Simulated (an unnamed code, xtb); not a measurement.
One start relaxed at several levels (xtb for GFN2-xTB, else the unnamed code in def2-TZVP; the unnamed code runs restricted): C2H6F2Si (intended: SMILES C[SiH2]C(F)F), torsions set: C1-Si2-C3-F4 = 120 deg, H6-C1-Si2-C3 = 120 deg.

```xyz
11

C     -0.1088     0.2495     1.5672
Si    -0.1828     0.6654    -0.2515
C      0.2688    -0.8392    -1.2610
F     -0.7878    -1.1771    -2.0844
F      1.3823    -0.5619    -2.0303
H      0.6351     0.9038     2.0663
H      0.1897    -0.8116     1.6911
H     -1.1072     0.4087     2.0240
H      0.7640     1.7519    -0.5428
H     -1.5449     1.0963    -0.5988
H      0.4919    -1.6860    -0.5801
```
Charge 0, spin multiplicity 1.

The start has about Cs symmetry, which a relaxation tends to keep; saddle points are then followed down their imaginary modes, and whether a run stops on one can hang on numerical noise. Bonds are judged by distance (1.2 times the sum of covalent radii, 1.32 for bridging hydrogen, 1.5 where pieces are held stiffly; atoms across a flat four-ring of two O, N, S or halogen bridges, and doubly bridged s-block atoms, are not joined).

```csv
level,first stationary point,lowering from it (kcal/mol),final structure,point group,C–F bonds (Å),C–Si bonds (Å),C–H bonds (Å),lowest mode (cm⁻¹),"rough cost (core-s, shared machine)"
GFN2-xTB,"saddle of order 2, 137i, 42i cm⁻¹",1.7,same bonds,C1,1.364 to 1.365,1.893 to 1.941,1.086 to 1.100,41,-
PBE-D3(BJ),?,?,same bonds,C1,?,?,?,60,500
```

**Question.** Estimate the withheld PBE-D3(BJ) entries.

**Answer.** 
- PBE-D3(BJ), first stationary point: saddle of order 2, 158i, 62i cm⁻¹
- PBE-D3(BJ), lowering from it (kcal/mol): 3.2
- PBE-D3(BJ), C–F bonds (Å): 1.386 to 1.391
- PBE-D3(BJ), C–Si bonds (Å): 1.876 to 1.931
- PBE-D3(BJ), C–H bonds (Å): 1.099 to 1.106

PBE-D3(BJ): Another start of this set ends 0.42 kcal/mol lower at this level (same bonds; that end against this one: another conformation, C–Si–C–F torsions 59° against 58/176°; Cs).
